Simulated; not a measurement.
Problem. These are the eigenvalues of the occupied orbitals of an atom or ion with whole-number occupations (eV). All-electron calculation, non-relativistic Kohn-Sham, LB94 model potential, spin-polarised, spherical densities, point nucleus. Program: a radial shooting solver on a logarithmic mesh with Libxc functionals.

orbital  eigenvalue
1s down   -84571.84
1s up     -84571.84
2s down   -15421.77
2s up     -15421.50
2p down   -14919.14
2p up     -14918.95
3s up     -4692.687
3s down   -4691.259
3p up     -4452.752
3p down   -4451.646
3d up     -4004.085
3d down   -4003.672
4s up     -1932.550
4s down   -1925.611
4p up     -1824.715
4p down   -1817.730
4d up     -1627.574
4d down   -1620.493
4f up     -1370.878

Which element is it, and in what charge state? The configuration may be excited. Open shells, if any, are filled with parallel spins first.

Solution. Z = 84, polonium, charge +34: Po34+ in [Kr] 4d10 4f4. The list shows which subshells hold electrons but not how many an open one holds; the 1s level, -3108 hartree, gives Z - s = 78.8 by -(Z - s)^2/2, which with screening narrows Z to a few neighbours, and the depths of the outer levels then fix element, charge and occupations together.

The run behind this needed 0.12 s of wall time on one thread (processor not recorded).
